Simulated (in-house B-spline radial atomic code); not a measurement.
Configurations of Am6+, with energies counted from [Rn] (5f5/2)3. Computed with a B-spline radial code for spherical atoms: Dirac-Hartree-Fock, average of each configuration as written, Fermi nucleus of rms radius 5.9048 fm. Energies include first-order Breit, QED and recoil terms.

Occupations are held fixed; configurations that lie above the ionisation limit could autoionise.

| configuration | E - E(ref) (eV) | highest orbital | its <r> (bohr) |
| --- | --- | --- | --- |
| [Rn] (5f5/2)1 (5f7/2)2 | 3.6301 | 5f7/2 | 1.101 |
| [Rn] (5f5/2)1 (5f7/2)1 7s1 | 30.921 | 7s1/2 | 2.597 |
| [Rn] (5f5/2)2 (7p3/2)1 | 40.245 | 7p3/2 | 3.113 |
| [Xe] 4f14 5d10 (5f5/2)2 (5f7/2)1 6s2 (6p1/2)1 (6p3/2)4 7s1 | 53.733 | 7s1/2 | 2.611 |
| [Rn] (5f5/2)1 (5f7/2)1 8s1 | 54.552 | 8s1/2 | 4.358 |
| [Rn] (5f5/2)1 (5f7/2)1 10s1 | 72.155 | 10s1/2 | 9.094 |
| [Xe] 4f14 (5d3/2)3 (5d5/2)6 (5f7/2)3 6s2 6p6 (10p1/2)1 | 199.45 | 10p1/2 | 9.663 |

Task: Order these further configurations by energy, lowest first.
A. [Xe] (4f5/2)5 (4f7/2)8 5d10 (5f7/2)3 6s2 6p6 (9g9/2)1
B. [Rn] (5f7/2)2 (7g9/2)1
C. [Rn] (5f5/2)2 (6g9/2)1
D. [Rn] (5f5/2)1 (5f7/2)1 (9g7/2)1
E. [Xe] 4f14 5d10 (5f7/2)3 6s2 (6p1/2)1 (6p3/2)4 (7d5/2)1

Result: C (66.713 eV), B (74.826 eV), E (77.268 eV), D (79.33 eV), A (551.71 eV).

Task: How far above the reference does [Rn] (5f5/2)1 (5f7/2)1 (8g9/2)1 lie?

Result: 77.016 eV; its least bound orbital is 8g9/2 with <r> = 11.46 bohr.

Task: How far above the reference does [Xe] 4f14 (5d3/2)3 (5d5/2)6 (5f7/2)3 6s2 6p6 (9d5/2)1 lie?

Result: 197.9 eV; its least bound orbital is 9d5/2 with <r> = 8.482 bohr.

Task: How far above the reference does [Rn] (5f7/2)3 lie?

Result: 4.4815 eV; its least bound orbital is 5f7/2 with <r> = 1.099 bohr.

Time and hardware: 16 timed runs behind this took 1 to 1.3 s of wall time each (median 1.1 s), on one thread (processor not recorded).
